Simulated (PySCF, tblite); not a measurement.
The geometries are computed with GFN2-xTB (gas phase). One conformer each, none proved a minimum here. Atom numbers follow the mapped SMILES.

Question: Order the C–N distances, shortest first.
A. N4–C5 in `[CH2:1]=[CH:2][CH2:3][n:4]1[cH:5][c:6]([CH3:7])[n:8][n:9]1` with C1–C2–C3–N4 -128°, C2–C3–N4–C5 63°
B. C3–N4 in `[CH2:1]=[C:2]([C:3]#[N:4])[CH2:5][SiH3:6]` with C1–C2–C5–Si6 99°
C. N4–C5 in `[CH3:1][CH2:2][c:3]1[n:4][cH:5][c:6]([CH3:7])[n:8][n:9]1` with C1–C2–C3–N4 89°
D. C2–N3 in `[CH3:1][c:2]1[n:3][n:4][c:5]([CH3:6])[s:7]1`

Answer: B (1.147 Å), D (1.281 Å), C (1.314 Å), A (1.353 Å).

- 1.147 Å: drawn triple, nitrile carbon to nitrile nitrogen
- 1.281 Å: aromatic, substituted aromatic carbon to pyridine-type nitrogen, in a 5-membered ring
- 1.314 Å: aromatic, pyridine-type nitrogen to aromatic CH next to a ring nitrogen, in a 6-membered ring
- 1.353 Å: aromatic, pyrrole-type nitrogen to aromatic CH next to a ring nitrogen, in a 5-membered ring

Question: Rank these N–N bonds from shortest to longest.
A. N4–N9 in `[CH2:1]=[CH:2][CH2:3][n:4]1[cH:5][c:6]([CH3:7])[n:8][n:9]1` with C1–C2–C3–N4 -128°, C2–C3–N4–C5 63°
B. N5–N6 in `[CH2:1]=[CH:2][c:3]1[cH:4][n:5][n:6]([CH2:7][CH3:8])[n:9]1` with C1–C2–C3–C4 1°, N5–N6–C7–C8 86°
C. N6–N7 in `[CH2:1]=[CH:2][CH2:3][n:4]1[cH:5][n:6][n:7][c:8]1[CH3:9]` with C1–C2–C3–N4 125°, C2–C3–N4–C5 99°
D. N8–N9 in `[CH3:1][CH2:2][c:3]1[n:4][cH:5][c:6]([CH3:7])[n:8][n:9]1` with C1–C2–C3–N4 89°

Answer: D (1.302 Å), B (1.313 Å), A (1.326 Å), C (1.344 Å).

- 1.302 Å: aromatic, both ends pyridine-type nitrogen, in a 6-membered ring
- 1.313 Å: aromatic, pyridine-type nitrogen to pyrrole-type nitrogen, in a 5-membered ring
- 1.326 Å: aromatic, pyrrole-type nitrogen to pyridine-type nitrogen, in a 5-membered ring
- 1.344 Å: aromatic, both ends pyridine-type nitrogen, in a 5-membered ring

Question: Rank these C–C bonds from shortest to longest.
A. C1–C2 in `[CH2:1]=[CH:2][SiH:3]([CH3:4])[CH3:5]` with C1–C2–Si3–C4 87°
B. C1–C2 in `[CH3:1][CH2:2][c:3]1[n:4][cH:5][c:6]([CH3:7])[n:8][n:9]1` with C1–C2–C3–N4 89°
C. C3–C6 in `[F:1][CH2:2][C:3]1([F:4])[CH2:5][CH2:6]1` with F1–C2–C3–F4 180°
D. C2–C3 in `[CH2:1]=[CH:2][CH2:3][n:4]1[cH:5][n:6][n:7][c:8]1[CH3:9]` with C1–C2–C3–N4 125°, C2–C3–N4–C5 99°
E. C5–C6 in `[CH3:1][c:2]1[n:3][n:4][c:5]([CH3:6])[s:7]1`

Answer: A (1.324 Å), E (1.478 Å), C (1.492 Å), D (1.503 Å), B (1.530 Å).

- 1.324 Å: drawn double, terminal =CH2 carbon to alkene CH carbon
- 1.478 Å: drawn single, substituted aromatic carbon to benzylic-type carbon
- 1.492 Å: drawn single, sp3 C–F carbon to three-membered-ring carbon, in a 3-membered ring
- 1.503 Å: drawn single, alkene CH carbon to sp3 carbon bound to nitrogen
- 1.530 Å: drawn single, methyl carbon to benzylic-type carbon

Question: Order these C–C–C angles, narrowest first.
A. C1–C2–C3 in `[CH2:1]=[CH:2][CH2:3][n:4]1[cH:5][n:6][n:7][c:8]1[CH3:9]` with C1–C2–C3–N4 125°, C2–C3–N4–C5 99°
B. C2–C3–C4 in `[CH3:1][CH2:2][c:3]1[cH:4][n:5][s:6][n:7]1` with C1–C2–C3–C4 73°
C. C1–C2–C3 in `[CH3:1][CH2:2][c:3]1[n:4][cH:5][c:6]([CH3:7])[n:8][n:9]1` with C1–C2–C3–N4 89°
D. C5–C6–C7 in `[CH2:1]=[CH:2][CH2:3][n:4]1[cH:5][c:6]([CH3:7])[n:8][n:9]1` with C1–C2–C3–N4 -128°, C2–C3–N4–C5 63°
E. C3–C5–C6 in `[F:1][CH2:2][C:3]1([F:4])[CH2:5][CH2:6]1` with F1–C2–C3–F4 180°

Answer: E (59.7°), C (110.0°), A (124.1°), B (126.3°), D (130.2°).
